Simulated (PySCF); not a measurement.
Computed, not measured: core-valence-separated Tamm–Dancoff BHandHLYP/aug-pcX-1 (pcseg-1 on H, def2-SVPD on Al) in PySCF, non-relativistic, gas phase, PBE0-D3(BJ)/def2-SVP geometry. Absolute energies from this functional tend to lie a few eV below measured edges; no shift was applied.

Main lines of an unknown, eV (oscillator strength): C K: 281.8 (0.047), 282.0 (0.064), 284.3 (0.015), 284.8 (0.017), 285.1 (0.008). Listed: the first five lines at most of each edge with a tenth or more of its strongest line's intensity; roots within 0.03 eV on the same or equivalent atoms are summed. Only the lowest roots were sought, and the top ones are left out.

Problem. Which candidate gives them?
A. `[CH3][Al]1[CH2]CC[CH2]1`
B. `C[C]1([AlH2])CCC1`
C. `C[C@H]1C[CH2][AlH][CH2]1`
D. `C=[CH][AlH][CH](C)C`

Solution. D. 

- `C=[CH][AlH][CH](C)C`: C K: 281.8 (0.047), 282.0 (0.064), 284.3 (0.015), 284.8 (0.017), 285.1 (0.008). First C line listed at 281.8 eV, hole on the alkene CH carbon (1s→π*).
- `C[C]1([AlH2])CCC1`: C K: 284.7 (0.009), 285.3 (0.022), 285.6 (0.015), 285.6 (0.026), 285.8 (0.016). First C line listed at 284.7 eV, hole on the four-membered-ring carbon.
- `C[C@H]1C[CH2][AlH][CH2]1`: C K: 284.4 (0.010), 284.4 (0.010), 284.9 (0.005), 285.1 (0.010), 285.2 (0.007). First C line listed at 284.4 eV, hole on the ring CH2 carbon.
- `[CH3][Al]1[CH2]CC[CH2]1`: C K: 284.3 (0.015), 285.1 (0.020), 285.2 (0.051), 285.3 (0.034), 285.5 (0.029). First C line listed at 284.3 eV, hole on the ring CH2 carbon.

One conformer each; other structures than these candidates weren't tested.

Conformer computed: `[CH2:1]=[CH:2][AlH:3][CH:4]([CH3:5])[CH3:6]`: C1–C2–Al3–C4 180°, C2–Al3–C4–C5 -172°.

Timing: 4 timed runs behind this (inputs of 17 atoms) took 35 to 67 s of wall time each, on one thread of Intel Xeon at 2.5 GHz (where recorded). Some hosts were shared with other jobs.
